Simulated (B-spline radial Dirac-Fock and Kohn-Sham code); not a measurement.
## The M5-N45N45 Auger spectrum of U

System: atomic uranium, [Rn] 5f3 6d1 7s2.

These are calculated numbers from a B-spline atomic structure program; the model is ΔSCF Dirac-Fock with Breit, self-energy and vacuum polarisation, finite nucleus, configuration average. The two-hole levels come from diagonalising the Coulomb interaction among the jj configurations; intensities are independent-particle Coulomb rates. Kinetic energies are from the vacuum level. The model has no electron correlation. Open outer shells are spectators and are not coupled to the holes.

| kinetic energy (eV) | J | leading jj holes (weight) | leading LS term (weight) |
| --- | --- | --- | --- |
| 1931.9 | 0 | N4N4 (0.99) | ³P0 (0.51) |
| 1943.8 | 2 | N4N4 (1.00) | ³F2 (0.61) |
| 1981.4 | 4 | N4N5 (0.99) | ¹G4 (0.86) |
| 1982.2 | 1 | N4N5 (1.00) | ³P1 (1.00) |
| 1984.3 | 2 | N4N5 (1.00) | ³P2 (0.51) |
| 1988.9 | 3 | N4N5 (1.00) | ³F3 (1.00) |
| 2016.4 | 0 | N5N5 (0.99) | ¹S0 (0.51) |
| 2026.1 | 2 | N5N5 (1.00) | ¹D2 (0.49) |
| 2030.3 | 4 | N5N5 (0.99) | ³F4 (0.86) |

The intensity is shared as follows: 2030.3 eV 26.7 %, 1981.4 eV 21.5 %, 2026.1 eV 18.9 %, 1988.9 eV 10.3 %, 1984.3 eV 9.9 %, 1982.2 eV 6.3 %, 2016.4 eV 5.5 %, 1943.8 eV 0.6 %, 1931.9 eV 0.2 %.

The strongest line, by its leading LS label ³F4, lies at 2030.3 eV. The mean weight of the leading component is 1.00 in jj and 0.70 in LS coupling, so jj labels describe these levels better.
